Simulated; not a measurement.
Polarisabilities and homonuclear dispersion coefficients (atomic units). Code: a radial shooting solver on a logarithmic mesh with Libxc functionals. Model: scalar-relativistic Kohn-Sham, LB94 model potential, spin-unpolarised, spherical densities, finite nucleus; Fermi nuclear charge, rms radius of each element as measured or else 0.836 A^(1/3) + 0.57 fm. Response by self-consistent Sternheimer equations with the Hartree and adiabatic LDA kernel, the relativistic mass of each level held fixed and spin-orbit coupling left out. For heavy and open-shell atoms this level of theory can miss by tens of per cent. "Uncoupled" leaves out the induced potential. Quadrupole and octupole values are given only where no p, d or f shell is open.

species      configuration  alpha1 (bohr^3)  alpha1, uncoupled     C6  recommended alpha1
Cf           [Rn] 5f10 7s2            86.90              156.8   1123          122 +/- 20
Er           [Xe] 4f12 6s2            104.7              185.9   1317          150 +/- 10
Al            [Ne] 3s2 3p1            55.48              83.15  460.9          57.8 +/- 1
Tb+           [Xe] 4f9 6s1            48.85              76.64  371.9                   -
Ta       [Xe] 4f14 5d3 6s2            62.83              125.5  731.7           74 +/- 20
Ho           [Xe] 4f11 6s2            109.1              194.5   1401          165 +/- 10
In       [Kr] 4d10 5s2 5p1            48.33              74.67  440.9            65 +/- 4
Es           [Rn] 5f11 7s2            83.07              147.6   1049          118 +/- 20

Recommended values: Schwerdtfeger and Nagle, table of static dipole polarisabilities (2023 update), measured or computed.

Beside tabulated values, note that spin-unpolarised runs miss the spin-polarisation part of the exchange energy of open shells.

Time and hardware: 8 timed runs behind this took 0.22 to 4.2 s of wall time each (median 0.74 s), on one thread (processor not recorded).
